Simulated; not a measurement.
The numbers below are computed, except where a source is named.
Q: These are the eigenvalues of the occupied orbitals of an atom or ion with whole-number occupations (Ry). Code: a radial shooting solver on a logarithmic mesh with Libxc functionals. Model: scalar-relativistic Kohn-Sham, r2SCAN, spin-polarised, spherical densities, finite nucleus; meta-GGA in the generalised Kohn-Sham scheme; Fermi nuclear charge, rms radius of each element as measured or else 0.836 A^(1/3) + 0.57 fm.

orbital  eigenvalue
1s up     -7059.066
1s down   -7059.062
2s up     -1286.403
2s down   -1286.402
2p up     -1094.997
2p down   -1094.995
3s up     -318.7349
3s down   -318.7327
3p up     -264.2090
3p down   -264.2067
3d up     -210.9410
3d down   -210.9389
4s up     -79.58855
4s down   -79.58279
4p up     -61.65712
4p down   -61.65074
4d up     -41.56387
4d down   -41.55657
4f up     -19.62277
4f down   -19.61541
5s up     -19.07556
5s down   -19.06445
5p up     -13.90015
5p down   -13.88720
5d up      -8.03660
5d down    -7.99688
6s up      -6.03150

Which element is it, and in what charge state? The configuration may be excited. Open shells, if any, are filled with parallel spins first.

A: Z = 85, astatine, charge +6: At6+ in [Xe] 4f14 5d10 6s1. The list shows which subshells hold electrons but not how many an open one holds; the 1s level, -3529.5 hartree, gives Z - s = 84.0 by -(Z - s)^2/2, which with screening and relativity narrows Z to a few neighbours, and the depths of the outer levels then fix element, charge and occupations together.

The run behind this took 0.24 s of wall time on one thread (processor not recorded).
